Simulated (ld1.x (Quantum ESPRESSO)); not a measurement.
**Transferability test, TM potential for nickel**

```json
{
  "Element": "Ni (Z = 28)",
  "Generator": "ld1.x (Quantum ESPRESSO) 7.5",
  "Type": "norm-conserving Troullier–Martins (Kleinman–Bylander form)",
  "Functional": "PBEsol",
  "Relativity": "scalar-relativistic",
  "Frozen core": "[Ne]",
  "Valence charge": "18",
  "Reference configuration": "3s2 3p6 3d8 4s1 4p1",
  "Partial waves": "3s (bound): rc 1.00 bohr; 3p (bound): rc 1.25 bohr; 3d (bound): rc 1.10 bohr",
  "Local potential": "the d channel",
  "Core correction": "Bessel-smoothed model core, default radius (core density twice the valence density)"
}
```

Occupied shells without a wave of their own: 4p, 4s. They enter only through the test configuration that unscreens the potential, and ld1.x also counts them in the model core charge.

Energies are relative to the spin-unpolarised reference configuration 3s2 3p6 3d8 4s1 4p1; without spin polarisation the order of configurations can differ from experiment.

ld1.x takes every shell without a wave as core, so the model core holds the 4p, 4s electrons as well and exchange and correlation see them twice. This cancels in the reference configuration, but the file is broken for other ones, and its errors say nothing about a proper core correction.

```
valence configuration  charge  ΔE all-electron (eV)  error AE − PS (meV)
  3s2 3p6 3d8 4s2 4p0       0                -4.630                 +325
  3s2 3p6 3d8 4s1 4p0      +1                 4.706                 -140
  3s2 3p6 3d8 4s0 4p0      +2                21.967                -1232
  3s2 3p6 3d7 4s2 4p0      +1                11.520                 +625
  3s2 3p6 3d7 4s0 4p0      +3                59.404                -1856
  3s2 3p5 3d8 4s2 4p0      +1                74.765                 +661
  3s2 3p6 3d9 4s0 4p0      +1                 1.634                 -677
```

The potential misses its own reference levels by up to 0.4 eV.

Cost: the calculation behind this took 2.6 s of wall time on one thread (processor not recorded).
